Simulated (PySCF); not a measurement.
H₂BeO₂ (SMILES [OH][Be][OH]), singlet, at the geometry optimised at the base level. Base run: HF/6-31G, frequencies (PySCF).

PySCF was given this input:
```python
from pyscf import gto, scf
from pyscf.hessian import thermo

mol = gto.Mole()
mol.atom = '''
    Be    0.000000    0.000000    0.000000
    O     0.000000    0.000000    1.397279
    H     0.000000    0.000000    2.327693
    O    -0.000000   -0.000000   -1.397279
    H    -0.000000   -0.000000   -2.327693
'''
mol.basis = '6-31g'
mol.charge = 0
mol.spin = 0
mol.verbose = 3
mol.build()

mf = scf.RHF(mol)
mf.kernel()
hess = mf.Hessian().kernel()
freq = thermo.harmonic_analysis(mf.mol, hess)
print('frequencies / cm-1', freq['freq_wavenumber'].round(1))
th = thermo.thermo(mf, freq['freq_au'], 298.15, 101325)
thermo.dump_thermo(mf.mol, th)
```

Base: lowest frequency (cm⁻¹, imaginary negative) 257; highest frequency (cm⁻¹) 4361; ZPE (kcal/mol) 18.74; G - E (kcal/mol) 4.53; S (cal/mol/K) 60.0; symmetry number 2.

A changed run: lowest frequency (cm⁻¹, imaginary negative) -975; highest frequency (cm⁻¹) 4950; ZPE (kcal/mol) 19.10; G - E (kcal/mol) 5.74; S (cal/mol/K) 52.9; symmetry number 2.

Q: Name the change that produced these shifts.
A. temperature (K) = 400
B. temperature (K) = 100
C. basis, same geometry = STO-3G
D. basis, same geometry = cc-pVDZ
E. isotope = D at atom 3

A: C, basis, same geometry = STO-3G

Harmonic values, unscaled, for an ideal gas; the base geometry was optimised at the base level, and rows that don't name a geometry use it. That geometry is linear and is not a minimum at HF/STO-3G. The changed run's ZPE, G - E and S leave out its imaginary modes, which is the main reason S falls, so they are not the thermochemistry of a stable structure.
